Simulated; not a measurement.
A made-up structure of C$_{2}$H$_{5}$BO, closed shell:

```
9
angstrom
C -0.9307 0.5678 -0.8149
C -0.0844 -0.5288 -0.2308
B 0.9749 -0.4088 0.6551
O 2.0200 -0.3136 1.4543
H -0.8705 0.5809 -1.9081
H -1.9870 0.4462 -0.5528
H -0.6219 1.5544 -0.4638
H -0.3259 -1.5462 -0.5350
H 0.3555 -1.1706 -0.9506
```

It is relaxed with PBE-D4/def2-SVP and then PBE0-D4/def2-TZVP. Atoms count as bonded within 1.22 times the sum of their covalent radii (H–H: 0.88 Å). The end point is not checked to be a true minimum.

**Question.** Does its bonding change? (A judgement: the text doesn't fix the answer.)

**Answer.** Computed: No: no bond forms or breaks.

Where it ends: The first stage lowers the energy by 3.18 eV in 7 steps. It ends as C₂H₅BO ([CH3][CH2][B][O]):
```
9
angstrom
C -0.8819 0.5181 -0.8188
C 0.0759 -0.6428 -0.5372
B 0.8908 -0.4655 0.7509
O 1.5239 -0.3138 1.7643
H -1.4344 0.3414 -1.7431
H -1.6067 0.6396 -0.0122
H -0.3430 1.4610 -0.9246
H -0.4746 -1.5862 -0.4602
H 0.7799 -0.7708 -1.3660
```

Labels in which every atom is bracketed show which atoms are joined, not bond orders.

For scale, one of the runs: PBE0-D4/def2-TZVP relaxation, 154 basis functions, launched by `dft run in.yaml --threads 2 --pin off --events-out ev --progress --plain --max-ram 4352MiB`. Hardware: 2 CPU threads of an Intel Xeon Platinum 8223CL, shared host. Wall time about 20 s.
